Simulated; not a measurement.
Two structures of C$_{3}$H$_{8}$AlN, closed shell, reached by relaxing down either side of one saddle point (PBE0-D4/def2-TZVP). Energies are electronic, without zero-point energy. Basis: def2-TZVPP and def2-QZVPP; cores frozen in the correlated methods. Extrapolation: Hartree–Fock as exp(−7.88 √X), correlation as X^−2.97. First:

```tsv
atom	x (Å)	y (Å)	z (Å)
Al1	-1.0445	-0.8888	1.2046
C2	-1.0649	0.8644	2.1096
H3	-2.3732	-1.3507	0.4341
H4	-0.1413	-2.0512	1.8417
N5	0.1119	-0.4683	-0.4160
C6	0.7644	-0.2318	-1.3247
C7	1.5874	0.0618	-2.4719
H8	-1.6591	0.8140	3.0285
H9	-1.5098	1.6480	1.4879
H10	-0.0621	1.1946	2.3991
H11	2.5489	0.4589	-2.1429
H12	1.0896	0.7997	-3.1029
H13	1.7527	-0.8507	-3.0469
```

Second:

```xyz
13
angstrom
Al -1.2241 -2.2393 0.8462
C 0.0538 1.5531 0.6572
H -2.7024 -2.5087 0.3497
H -0.4206 -3.2040 1.8097
N -0.4323 -0.7905 0.2986
C 0.1372 0.2507 -0.0947
C 0.9583 0.2974 -1.3565
H -0.5556 1.4421 1.5520
H -0.3742 2.3323 0.0189
H 1.0556 1.8926 0.9382
H 1.9808 0.6163 -1.1320
H 0.5440 1.0362 -2.0496
H 0.9797 -0.6783 -1.8377
```

Task: Which bonds change from the first to the second?

Result: CH₅Al ([CH3][AlH2]) + C₂H₃N (CC#N) → C₃H₈AlN ([CH3][C]([CH3])[N][AlH2]); bonds formed: C2–C6; dative contacts that become bonds: Al1–N5; bonds broken: Al1–C2.

Task: Give the saddle point's structure and its height above each. (To be estimated.)

Result: The calculation gives: 28.69 kcal/mol above the first and 33.80 kcal/mol above the second (CCSD(T) at an estimated basis limit (MP2 extrapolated from triple and quadruple zeta, plus CCSD(T) − MP2 in triple zeta)).
Al1  (-0.992, -1.278, 0.934)
C2  (-0.300, 0.753, 0.853)
H3  (-2.562, -1.203, 0.735)
H4  (-0.278, -1.904, 2.202)
N5  (-0.066, -1.668, -0.693)
C6  (0.279, -0.517, -0.683)
C7  (1.066, 0.451, -1.469)
H8  (-0.916, 0.769, 1.768)
H9  (-0.724, 1.515, 0.202)
H10  (0.706, 1.026, 1.167)
H11  (1.860, 0.891, -0.866)
H12  (0.428, 1.254, -1.838)
H13  (1.500, -0.088, -2.313)
(Å)

T1 diagnostic: at most 0.015.

Labels in which every atom is bracketed show which atoms are joined, not bond orders.

For scale, one of the runs: CCSD(T)/def2-TZVPP, 278 basis functions, launched by `dft run in.yaml --threads 8 --pin off --events-out ev --progress --plain --max-ram 19148MiB`. The run took 57 s on 8 CPU threads of an Intel Xeon Platinum 8488C (shared host), with 7.8 GiB of host memory at its peak.
